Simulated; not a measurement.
Q: The radium ion Ra2+, [Rn]. All-electron calculation, non-relativistic Kohn-Sham, exchange-only B88, spin-polarised, spherical densities, point nucleus. Program: a radial shooting solver on a logarithmic mesh with Libxc functionals. Every spin shell is full or empty, so the densities are truly spherical. Functionals are evaluated on that one density, not self-consistently. Rank these exchange functionals by their error against the exact value of the orbitals, and give that value: LDA, revPBE, RPBE, PW86, OPTX, WC, AM05, B86b, G96, SCAN, r2SCAN.

A: Exact: -401.072 hartree. From best to worst, with 100 (|E| - |E exact|)/|E exact| (equal figures are ties): SCAN +0.01, B86b -0.05, r2SCAN -0.23, RPBE -0.27, revPBE -0.30, G96 +0.43, PW86 -0.47, WC -0.64, OPTX +1.95, AM05 -3.51, LDA -3.69.

The run behind this needed 0.3 s of wall time on one thread (processor not recorded).
